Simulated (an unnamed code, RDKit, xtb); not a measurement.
Species: tetramethylsilane, C4H12Si, charge 0, multiplicity 1. SMILES: C[Si](C)(C)C

Atoms: Si1, C2, C3, C4, C5, H6, H7, H8, H9, H10, H11, H12, H13, H14, H15, H16, H17. Bonds: Si1-C2, Si1-C3, Si1-C4, Si1-C5, C2-H6, C2-H7, C2-H8, C3-H9, C3-H10, C3-H11, C4-H12, C4-H13, C4-H14, C5-H15, C5-H16, C5-H17.

Optimised bond lengths (Å) and angles (degrees) at several levels: GFN-FF with xtb; UFF with RDKit; SVWN5/def2-TZVP with the unnamed code; B3LYP-D3(BJ)/def2-TZVP with the unnamed code; wB97X-V/def2-TZVP with the unnamed code.

```
coordinate  GFN-FF    UFF  SVWN5/def2-TZVP  B3LYP-D3(BJ)/def2-TZVP  wB97X-V/def2-TZVP
----------  ------  -----  ---------------  ----------------------  -----------------
Si1-C2       1.871  1.867              [?]                   1.880              1.879
C2-H6        1.087  1.109              [?]                   1.093              1.095
C2-Si1-C3    109.5  109.5            109.5                   109.5              109.5
Si1-C2-H6    110.1  109.4            111.2                   111.2              111.2
H6-C2-H7     108.8  109.5            107.7                   107.7              107.7
```

### Question
Complete the blanks.

### Answer

- Si1-C2, SVWN5/def2-TZVP: 1.863
- C2-H6, SVWN5/def2-TZVP: 1.102
